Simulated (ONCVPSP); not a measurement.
# Plane-wave convergence, ONCV potential for erbium (Er)

* Element: Er
* Generator: ONCVPSP 4.0.1
* Type: optimised norm-conserving Vanderbilt (ONCV)
* Functional: PBE
* Relativity: scalar-relativistic
* Frozen core: [Kr] 4d10
* Valence charge: 22
* Reference configuration: 4f12 5s2 5p6 6s2
* Partial waves: 5s+6s: rc 2.30 bohr, ncon 3, nbas 7, qcut 5.4 1/bohr, 3 projectors, debl 0.7 Ha; 5p: rc 1.60 bohr, ncon 4, nbas 7, qcut 6.2 1/bohr, 2 projectors, debl 0.7 Ha; d scattering state at 0.28 Ha: rc 2.00 bohr, ncon 4, nbas 7, qcut 5.4 1/bohr, 2 projectors, debl 3.8 Ha; 4f: rc 1.30 bohr, ncon 4, nbas 9, qcut 13.9 1/bohr, 3 projectors, debl 2.1 Ha
* Local potential: polynomial inside 1.15 bohr (lpopt 5, dvloc0 3 Ha)
* Core correction: Teter function, fcfact 2, rcfact 1.75

In the p channel the program set the typed energies aside and used -0.970, 0.250 Ha. In the d channel the program set the typed energies aside and used 0.050, 3.850 Ha.

Task: For each optimised wave give the share of its norm inside rc, the residual kinetic energy above qcut (Ha) and the cutoffs (Ha) for errors of 10, 1, 0.1 and 0.01 mHa per electron.

Result:

```csv
wave,norm inside rc,residual KE,10 mHa,1 mHa,0.1 mHa,0.01 mHa
5s,0.980,5.2e-07,3.4,7.2,10.4,12.3
6s,0.085,7.7e-07,2.6,6.7,10.4,12.5
s projector 3,0.145,3.3e-06,3.3,9.0,11.7,13.7
5p,0.633,6.5e-04,12.2,18.1,49.4,60.4
p projector 2,0.085,2.5e-04,5.7,16.0,22.0,49.9
d projector 1,0.424,4.7e-06,7.2,9.9,12.2,14.0
d projector 2,0.173,2.5e-04,9.9,11.9,21.6,36.1
4f,0.862,7.3e-05,70.6,80.3,90.1,not reached
f projector 2,0.051,4.8e-06,65.1,77.5,86.5,94.6
f projector 3,0.129,4.8e-05,74.3,85.5,94.4,120.2
```

The occupied waves need 80 Ha and 90 Ha for 1 and 0.1 mHa. Note: no bound ghost flagged; GHOST(+) flagged for s at 123.0 eV. Tests left out (the all-electron energies of this program are off by 10 to 40 meV for near-neutral 4f atoms).

Cost: the ONCVPSP run behind this took 6.5 s (wall time) on one thread (processor not recorded).
